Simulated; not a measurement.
Coupled-cluster diagnostics for C9H16B⁻, a doped cluster cut from the lattice of diamond (B on a surface site).

Geometry of the singlet (PBE-D4/def2-SVP):

```tsv
atom	x (Å)	y (Å)	z (Å)
C1	-1.1282	-1.1542	0.7195
C2	-0.7978	-0.3072	-1.6431
C3	-1.1503	1.3144	0.2687
C4	0.7295	0.2954	1.5822
C5	1.1760	1.2326	-0.7266
C6	1.1993	-1.3894	-0.2481
C7	-1.5263	-0.0692	-0.3045
C8	0.3835	-1.1043	1.0298
B9	0.8379	-0.2464	-1.3907
C10	0.3611	1.4034	0.5719
H11	-1.3943	-2.1597	0.3202
H12	-1.7132	-1.0189	1.6618
H13	-1.1188	-1.2936	-2.0603
H14	-1.1345	0.4624	-2.3811
H15	-1.7359	1.5108	1.1998
H16	-1.4322	2.1091	-0.4595
H17	0.1900	0.4665	2.5457
H18	1.8183	0.3471	1.8124
H19	0.9262	2.0698	-1.4244
H20	2.2631	1.3442	-0.4900
H21	0.9659	-2.4232	-0.6042
H22	2.2874	-1.3917	0.0093
H23	-2.6398	-0.1010	-0.4242
H24	0.5945	-1.8540	1.8352
H25	1.4819	-0.4357	-2.4597
H26	0.5566	2.3928	1.0599
```

Correlated methods freeze 10 core orbitals.

Problem. Estimate the CCSD(T) correlation energy, the shares of MP2 and (T), T1 and the reference's ⟨S²⟩ for: charge -1, singlet, own geometry in def2-TZVP; and the rough time on 2 threads of AMD EPYC 7R13 on a shared host and a share (18 GiB) of an NVIDIA H100 80GB HBM3.

Solution. 
```tsv
state	basis	correlation (eV)	MP2 share (%)	(T) share (%)	T1	⟨S²⟩ (pure)	wall time
charge -1, singlet, own geometry	def2-TZVP	-48.974	91.0	4.3	0.010	0.00 (0.00)	23 s
```
Customary marks for T1 are 0.02 (closed shells), 0.045 (open shells) and about 0.05 (3d metals). T1 stays under 0.02 throughout.
